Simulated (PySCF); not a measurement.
**Computed structure and properties of [Nd(MeCN)]2+**

System: [Nd(MeCN)]2+ (singlet in the valence; each metal's 4f electrons, 4 of them, lie in its core potential, out of spins and levels); start: template (C3v). Method: PySCF 2.14.0, RKS PBE0, Nd lcecp-0-SVP with ECP50, N def2-SVP, C def2-SVP, H def2-SVP; non-relativistic Hamiltonian with scalar-relativistic core potentials where named; density fitting; no spin-orbit coupling.

Input of the relaxation:

```python
mol = gto.M(atom='''
Nd     0.00001     0.00000    -0.91232
N     -0.00003    -0.00000     1.83018
C     -0.00005    -0.00000     2.99018
C     -0.00007    -0.00000     4.45018
H     -1.02775     0.00001     4.81346
H      0.51376    -0.89000     4.81348
H      0.51377     0.88999     4.81348''',
    basis={'Nd': 'lcecp-0-SVP', 'N': 'def2-SVP', 'C': 'def2-SVP', 'H': 'def2-SVP'},
    ecp={'Nd': 'lcecp-0-SVP'},
    charge=2, spin=0)
mf = dft.RKS(mol, xc='PBE0')
mf.grids.atom_grid = (50, 194)  # f atoms: unpruned, at least (60, 302)
mf = mf.density_fit()  # fitting sets: Nd AutoAux, N def2-universal-JKFIT, C def2-universal-JKFIT, H def2-universal-JKFIT
mf.conv_tol = 1e-08; mf.max_cycle = 55
mf.kernel(dm0)  # dm0: converged density of the start geometry
# quasi-Newton relaxation in Cartesian coordinates to a largest gradient under 0.00045 Eh/bohr, steps kept in the point group
```

Run from Python with OMP_NUM_THREADS=2; the lines above give its settings. Where DIIS fails, smearing, a level shift and second-order steps follow.
It took 11 s on 2 threads of AMD EPYC 9B45 (Zen 5), with other jobs on the host, from the converged density of the start.

Course of the relaxation:

```tsv
step	energy above end (eV)	largest force component within the symmetry (eV/Å)
0	0.1649	1.060
1	0.0912	0.872
2	0.0104	0.879
3	0.0021	0.633
4	0.0001	0.085
5	0.0000	0.009
6	0.0000	0.004
```

Relaxed geometry (C3v):

```xyz
7

Nd    0.0000    0.0000   -0.6921
N     0.0000    0.0000    1.8037
C    -0.0001    0.0000    2.9670
C    -0.0001    0.0000    4.4023
H    -1.0388    0.0000    4.7725
H     0.5193   -0.8996    4.7726
H     0.5193    0.8996    4.7726
```

```
      contact      Å
Nd1–N2 (MeCN)  2.496
```

On the finer grid (75, 302):

The HOMO is not given (4f levels lie in the core). The LUMO is not given (4f levels lie in the core), the dipole about the centre of mass is 1.48 D and the set of Mulliken populations of Nd1 outside the core potential is s 2.05, p 6.03, d 0.18, f 0.01. The D3(BJ) dispersion energy (not in the energies) is -0.149 eV.

```csv
atom,Mulliken (e),Löwdin (e),spin (e)
Nd1,1.73,1.63,0.00
N2,-0.26,-0.16,0.00
C3,0.03,0.23,0.00
C4,-0.02,-0.05,0.00
H5,0.17,0.11,0.00
H6,0.17,0.11,0.00
H7,0.17,0.11,0.00
```

The 4f levels lie in the core potential and are missing. Their spin isn't counted.

On the grid (50, 194), as all that follows. Harmonic modes: a minimum; lowest 114 cm⁻¹ (negative: unstable), highest 3164 cm⁻¹, zero-point energy 1.254 eV.

Taking off one MeCN (charge 0, singlet; the rest: singlet) in vacuum, both parts rigid, costs 3.01 eV; the small basis without counterpoise inflates it. Parting with an electron moved from the ligand to the metal can be far cheaper, even downhill.

Rigid scan of MeCN along the line from its metal:

```csv
distance to N2 (Å),energy (eV)
2.20,0.465
2.30,0.179
2.40,0.039
2.50,0.000
2.60,0.030
2.70,0.106
2.90,0.331
```

One start shape was tried, so this needn't be the lowest isomer.

An lcecp potential fixes the number of 4f electrons, so in runs with it no electron can move into or out of that shell; real Nd(II) is rare or takes another configuration.
